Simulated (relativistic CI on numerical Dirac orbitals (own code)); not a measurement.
## Slater and spin-orbit integrals, No XII

Computed by Dirac-Coulomb-Breit CI, separate exchange-only KLI orbitals for each configuration, a model potential for QED, unscaled Slater integrals (own radial code, finite nucleus).

Slater integrals F^k, G^k are unscaled and averaged over j, outside the closed core [Xe] 4f14 5d10 6p6; ζ comes from projecting the Hamiltonian with its Breit term on Σ l·s of the shell.

- 5f5.6s2: F^2(5f,5f) = 121810, F^4(5f,5f) = 81693, F^6(5f,5f) = 60869, ζ(5f) = 7380.9 cm⁻¹; <r>(5f) = 0.8377, <r^2>(5f) = 0.8066 (bohr units).
- 5f7: F^2(5f,5f) = 120220, F^4(5f,5f) = 80526, F^6(5f,5f) = 59951, ζ(5f) = 7135.5 cm⁻¹; <r>(5f) = 0.8483, <r^2>(5f) = 0.8281 (bohr units).
- 5f6.6s: F^2(5f,5f) = 121020, F^4(5f,5f) = 81112, F^6(5f,5f) = 60411, ζ(5f) = 7257, G^3(5f,6s) = 53696 cm⁻¹; <r>(5f) = 0.843, <r^2>(5f) = 0.8172, <r>(6s) = 1.082, <r^2>(6s) = 1.298 (bohr units).

Averages of the first 8 configurations, taken without configuration mixing, which lowers the lowest level and can move excited configurations by several eV; other configurations of the list can lie among them:

```json
{"Configuration": "5f5.6s2", "Parity": "odd", "States": "2002", "Average energy above the lowest level (eV)": "13.4"}
{"Configuration": "5f7", "Parity": "odd", "States": "3432", "Average energy above the lowest level (eV)": "113.6"}
{"Configuration": "5f6.6s", "Parity": "even", "States": "6006", "Average energy above the lowest level (eV)": "62.6"}
{"Configuration": "5f4.6s2.7s", "Parity": "even", "States": "2002", "Average energy above the lowest level (eV)": "97.6"}
{"Configuration": "5f4.6s2.7p", "Parity": "odd", "States": "6006", "Average energy above the lowest level (eV)": "116.6"}
{"Configuration": "5f3.6s2.7s2", "Parity": "odd", "States": "364", "Average energy above the lowest level (eV)": "189.7"}
{"Configuration": "5f6.7s", "Parity": "even", "States": "6006", "Average energy above the lowest level (eV)": "193.9"}
{"Configuration": "5f5.7s2", "Parity": "odd", "States": "2002", "Average energy above the lowest level (eV)": "281.8"}
```

The run behind this needed 2.4 s of wall time on one thread (processor not recorded).
